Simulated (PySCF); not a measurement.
Isomers of C7H14OS.

All values: PBE0/pcSseg-1 (PySCF) at GFN2-xTB geometries, gas phase, one conformer each.

Task: Rank by LUMO energy, highest first.
A. `[CH3:1][C@@H:2]([CH:3]1[CH2:4][CH2:5][CH2:6]1)[S@@:7]([CH3:8])=[O:9]` with C1–C2–C3–C4 -52°, C1–C2–S7–C8 162°, C2–C3–C4–C5 -137°, C3–C4–C5–C6 15°, C4–C5–C6–C3 -15°, C2–C3–C6–C5 136°
B. `[CH3:1][C:2](=[S:3])[O:4][CH2:5][C:6]([CH3:7])([CH3:8])[CH3:9]` with C1–C2–O4–C5 179°, C2–O4–C5–C6 180°
C. `[CH2:1]=[CH:2][CH2:3][C@@H:4]([CH2:5][CH3:6])[S@@:7]([CH3:8])=[O:9]` with C1–C2–C3–C4 -129°, C2–C3–C4–C5 -77°, C3–C4–C5–C6 -79°, C3–C4–S7–C8 80°
D. `[CH2:1]=[CH:2][C@@H:3]([CH3:4])[CH2:5][CH2:6][S@:7]([CH3:8])=[O:9]` with C1–C2–C3–C4 125°, C2–C3–C5–C6 61°, C3–C5–C6–S7 62°, C5–C6–S7–C8 169°

Result: A (0.96 eV), D (0.22 eV), C (0.01 eV), B (-1.14 eV).

Task: Rank by dipole moment, lowest first.
A. `[CH2:1]=[CH:2][C@@H:3]([CH3:4])[CH2:5][CH2:6][S@:7]([CH3:8])=[O:9]` with C1–C2–C3–C4 125°, C2–C3–C5–C6 61°, C3–C5–C6–S7 62°, C5–C6–S7–C8 169°
B. `[CH3:1][C@@H:2]1[CH2:3][CH2:4][CH2:5][S@@:6](=[O:7])[CH2:8][CH2:9]1` with C1–C2–C3–C4 138°, C2–C3–C4–C5 53°, C3–C4–C5–S6 38°, C4–C5–S6–O7 162°
C. `[CH3:1][C:2](=[S:3])[O:4][CH2:5][C:6]([CH3:7])([CH3:8])[CH3:9]` with C1–C2–O4–C5 179°, C2–O4–C5–C6 180°
D. `[CH2:1]=[CH:2][CH2:3][C@@H:4]([CH2:5][CH3:6])[S@@:7]([CH3:8])=[O:9]` with C1–C2–C3–C4 -129°, C2–C3–C4–C5 -77°, C3–C4–C5–C6 -79°, C3–C4–S7–C8 80°

Result: C (2.58 D), A (3.39 D), D (3.55 D), B (4.40 D).

All values together:

```
                   SMILES  μ (D)  HOMO (eV)  LUMO (eV)  lowest IAO charge (e)  highest IAO charge (e)  lowest Hirshfeld charge (e)  highest Hirshfeld charge (e)
  C[C@@H]1CCC[S@@](=O)CC1   4.40      -6.33       0.85             -0.922 (O)              +1.065 (S)                   -0.382 (O)                    +0.335 (S)
 C=CC[C@@H](CC)[S@@](C)=O   3.55      -6.31       0.01             -0.910 (O)              +1.075 (S)                   -0.365 (O)                    +0.342 (S)
C[C@@H](C1CCC1)[S@@](C)=O   3.50      -6.46       0.96             -0.907 (O)              +1.062 (S)                   -0.356 (O)                    +0.335 (S)
         CC(=S)OCC(C)(C)C   2.58      -6.38      -1.14             -0.442 (C)              +0.175 (H)                   -0.184 (S)                    +0.116 (C)
  C=C[C@@H](C)CC[S@](C)=O   3.39      -6.49       0.22             -0.915 (O)              +1.080 (S)                   -0.371 (O)                    +0.346 (S)
```

Conformers: `[CH3:1][C@@H:2]1[CH2:3][CH2:4][CH2:5][S@@:6](=[O:7])[CH2:8][CH2:9]1` with C1–C2–C3–C4 138°, C2–C3–C4–C5 53°, C3–C4–C5–S6 38°, C4–C5–S6–O7 162°; `[CH2:1]=[CH:2][CH2:3][C@@H:4]([CH2:5][CH3:6])[S@@:7]([CH3:8])=[O:9]` with C1–C2–C3–C4 -129°, C2–C3–C4–C5 -77°, C3–C4–C5–C6 -79°, C3–C4–S7–C8 80°; `[CH3:1][C@@H:2]([CH:3]1[CH2:4][CH2:5][CH2:6]1)[S@@:7]([CH3:8])=[O:9]` with C1–C2–C3–C4 -52°, C1–C2–S7–C8 162°, C2–C3–C4–C5 -137°, C3–C4–C5–C6 15°, C4–C5–C6–C3 -15°, C2–C3–C6–C5 136°; `[CH3:1][C:2](=[S:3])[O:4][CH2:5][C:6]([CH3:7])([CH3:8])[CH3:9]` with C1–C2–O4–C5 179°, C2–O4–C5–C6 180°; `[CH2:1]=[CH:2][C@@H:3]([CH3:4])[CH2:5][CH2:6][S@:7]([CH3:8])=[O:9]` with C1–C2–C3–C4 125°, C2–C3–C5–C6 61°, C3–C5–C6–S7 62°, C5–C6–S7–C8 169°.

Time and hardware: 5 timed runs behind this (PBE0/pcSseg-1 NMR shielding; inputs of 23 atoms) needed 46 s to 2.2 min of wall time each (median 81 s), on one thread of Intel Xeon at 2.5 GHz or Intel Xeon at 2.7 GHz (where recorded). Some hosts were shared with other jobs, which can slow a run.
